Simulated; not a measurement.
Reactions of `BCC(F)S`.

Computed with an electronic-structure code on PBE0-D4/def2-TZVP structures; ΔE is electronic, products minus reactants. CCSD(T)/CBS adds triple-zeta CCSD(T) − MP2 to the extrapolated MP2 energy (def2 sets, frozen cores). This one scheme is used for every species, atoms too. DFT in def2-TZVPP. No spin–orbit coupling; open shells (•) take unrestricted orbitals. Spin–orbit coupling would lower the free atoms: a little for B, C, F, S. One conformer a species, not always the lowest. Close contacts that the SMILES don't draw, and that count in the energies: S···B 2.15 Å in `BCC(F)S`.

```
                                               reaction  B2PLYP (kcal/mol)  PBE-D4 (kcal/mol)  ωB97M-V (kcal/mol)
                            `BCC(F)S` → `[CH]F` + `BCS`               92.7              103.3                94.6
              `BCC(F)S` + `CNCN` → `BN(C)CN` + `CC(F)S`              -37.5              -31.7               -35.2
                     `BCC(F)S` + CH₃OH → `BCOC` + `FCS`               12.1               18.1                14.7
               `BCC(F)S` + ethylene → `C=CCC(F)S` + BH₃               11.0               17.5                12.5
                      `BCC(F)S` + H₂S → `FC(S)S` + `BC`                7.2               12.1                 9.3
                 `BCC(F)S` → B• + 2 C• + F• + 6 H• + S•              941.0              978.9               958.4
                `BCC(F)S` + SiH₄ → `FC([SiH3])S` + `BC`               -2.3                2.7                -0.7
`BCC(F)S` + `CCN[SiH2]Cl` → `BN(CC)[SiH2]Cl` + `CC(F)S`              -32.3              -25.8               -30.3
                        `BCC(F)S` + H₂ → `CC(F)S` + BH₃               -3.8                5.6                -0.6
          `BCC(F)S` + `BNCC=C` → `BN(B)CC=C` + `CC(F)S`              -22.7              -15.5               -21.2
```

Question: Give the CCSD(T)/CBS values in the same order. (Best estimate.)

Answer: Computed: 94.5, -36.0, 15.4, 11.3, 9.0, 949.8, -0.9, -31.3, -1.5, -22.1 kcal/mol.

Largest T1 diagnostic: 0.018, for `[CH]F`.

Wall times of runs on species here (2 to 15 atoms): PBE0-D4/def2-TZVPP single point (22 runs), 0.05 to 7 s each on 2 to 4 threads, plus one NVIDIA H100 GPU for 2 of the runs; PBE0-D4/def2-TZVP vibrational analysis (18 runs), 0.15 s to 4.3 min each on 2 to 4 threads. They ran on various AMD EPYC, Arm Neoverse and Intel Xeon processors (where recorded). Some hosts and some GPUs were shared with other jobs. The program was a development build.
